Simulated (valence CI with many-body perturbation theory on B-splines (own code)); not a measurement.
Results of a calculation; reference values are marked as such.
Basis-set convergence for Rg⁸⁺

Method: valence CI with perturbative core correlation (CI+MBPT): three valence electrons over a frozen Dirac-Fock core [Rn] 5f14, a basis of 7 s, 7 p, 8 d, 6 f, 4 g, 1 h functions for each j, with the one-electron correlation potential Σ1 (screened to all orders), the two-electron term Σ2, the three-electron term Σ3, Breit, model QED; selected single and double excitations, second order for the rest, scaled by the run's own slope (own B-spline code, finite nucleus).

No measured spectrum was set against this ion. As an estimate, terms of the open shell hold to 2 to 4 % of their energy, and close levels can change places; different configurations can be misplaced against each other by 1,000 to 8,000 cm⁻¹. Only levels of the ground parity were solved; by the run's estimate the other parity begins above the list, which can be wrong where configurations are misplaced. The start configuration was taken from a lighter ion of the sequence.

The reference run has the lowest level (6d3/2^3) J=3/2 and an ionisation energy of 116.804 eV. Its largest variational space holds 7555 state functions.

Levels are named by their leading jj configuration (3d3/2^4 stands for four electrons in 3d with j = 3/2), which in mixed levels can hold well under half, so a name can repeat and another be missing. Letters in brackets count levels of one name in rising energy.

Changed runs:
A. basis 6 s, 6 p, 5 d, 5 f, 1 g
B. basis 5 s, 5 p, 4 d, 4 f

Excitation energies of the reference run in cm⁻¹, and shifts in cm⁻¹:

| Level | Reference | A | B |
| --- | --- | --- | --- |
| (6d3/2^2 6d5/2) J=5/2 [a] | 26913 | -145 | -328 |
| (6d3/2^2 6d5/2) J=3/2 | 32559 | -48 | +71 |
| (6d3/2^2 6d5/2) J=7/2 | 35806 | -13 | +226 |
| (6d3/2^2 6d5/2) J=1/2 | 36722 | -13 | +215 |
| (6d3/2^2 6d5/2) J=9/2 | 37299 | +86 | +650 |
| (6d3/2^2 6d5/2) J=5/2 [b] | 55415 | +120 | +644 |
| (6d3/2 6d5/2^2) J=7/2 [a] | 62848 | -68 | +79 |
| (6d3/2 6d5/2^2) J=9/2 | 66638 | -45 | +276 |
| (6d3/2 6d5/2^2) J=3/2 [a] | 70269 | -27 | +104 |
| (6d3/2 6d5/2^2) J=1/2 | 71016 | -22 | +210 |
| (6d3/2 6d5/2^2) J=11/2 | 75917 | +151 | +1158 |
| (6d3/2 6d5/2^2) J=5/2 [a] | 76385 | +102 | +775 |
| Ionisation energy (eV) | 116.804 | -0.045 | -0.092 |

Timing: 3 timed runs behind this took 82 to 98 s of wall time each, on one thread of Arm Neoverse V1. The hosts were shared with other jobs, which can slow a run.
